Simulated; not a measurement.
The same ligand exchange along the group F, Cl, Br.

Gas-phase electronic energies from the program, PBE0-D4/def2-TZVP geometries. CCSD(T)/CBS adds triple-zeta CCSD(T) − MP2 to the extrapolated MP2 energy (def2 sets, frozen cores). This one scheme is used for every species. For Br outer-core shells are correlated without core-valence functions, which leaves a few kJ/mol of doubt a bond. Scalar relativity is left out up to krypton. Close contacts that the SMILES don't draw, and that count in the energies: Br···B 2.28 Å in `BC(C)Br`; Cl···B 2.13 Å in `BC(C)Cl`.

**Question.** Order these by ΔE at CCSD(T)/CBS, lowest first. (Estimate.)
A. `BC(C)F` + `BN` → `BNB` + `CCF`
B. `BC(C)Cl` + `BN` → `BNB` + `CCCl`
C. `BC(C)Br` + `BN` → `BNB` + `CCBr`

**Answer.** A (-110.6 kJ/mol), B (-89.7 kJ/mol), C (-77.4 kJ/mol).

Largest T1 diagnostic: 0.012, for `BN`.

Wall times of runs on species here: PBE0-D4/def2-TZVP vibrational analysis (7 runs), 9 s to 4.3 min each. They ran on 2 threads of various Arm Neoverse processors (where recorded). Some shared hosts; development build.
